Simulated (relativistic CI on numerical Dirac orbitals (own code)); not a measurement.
## One change at a time: Cm90+

Base calculation: Dirac-Coulomb-Breit CI, separate exchange-only KLI orbitals for each configuration, model QED (radiative potential, 1s self-energy scaled to tabulated hydrogen-like ionisation energies), unscaled Slater integrals.

CI space (outside the closed core 1s2): 2s2.2p2, 2s.2p3, 2p4, 2s2.2p.3s, 2s2.2p.3p, 2p3.3s, 2s2.2p.3d, 2p3.3p, 2p3.3d, 2s.2p2.3s, 2s.2p2.3p, 2s.2p2.3d, 2s2.2p.4s, 2s2.2p.4p, 2s2.2p.4d, 2s2.2p.4f. Levels of other configurations are missing.

Variants: (1) QED terms removed; (2) non-relativistic limit. Shifts of the energy above 2s2.2p2 3P_0, in eV, for the lowest level and the first level of each name with at least 55 % of one term (blank where a level changes its place among those of its configuration and J or its character, or is not in the variant):

| Level | Base | Δ(1) | Δ(2) |
| --- | --- | --- | --- |
| 2s2.2p2 3P_0 | 0.0 | 0.0 | 0.0 |
| 2s2.2p2 3P_1 | 4937.4 | +0.4 | -4937.4 |
| 2s2.2p2 1D_2 | 4953.0 | +0.4 |  |
| 2s2.2p2 3P_2 | 9950.3 | +1.4 |  |
| 2s2.2p2 1S_0 | 10044.2 | +1.4 | -9933.5 |
| 2s.2p3 3D°_3 | 10367.6 | +45.2 | -10063.9 |
| 2s.2p3 3P°_0 | 10476.6 | +45.3 | -10119.3 |
| 2s.2p3 1D°_2 | 10511.9 | +45.3 |  |
| 2s.2p3 3P°_1 | 10519.2 | +45.3 |  |
| 2p4 3P_2 | 11019.1 | +89.2 | -10313.4 |
| 2p4 1S_0 | 11115.1 | +89.3 |  |
| 2p4 3P_1 | 15995.9 | +90.3 | -15290.2 |
| 2p4 1D_2 | 16011.7 | +90.3 | -15253.0 |
| 2s2.2p.3s 3P°_0 | 19784.2 | -4.5 | -3646.9 |

At this charge energies of transitions that change n are usually good to better than 1 %, and those within a shell (Δn = 0) to a few per cent.

Ionisation energy from the two ground configurations alone: base 34577.5 eV; QED terms removed 34589.4 eV. The NIST ASD value (theoretical) is 34600 eV.

LS names give the leading component of a level, which can be under half, so a name can repeat, a term be missing and a line seem to break the LS rules.

Timing: 3 timed runs behind this took 0.39 to 1.5 s of wall time each, on one thread (processor not recorded).
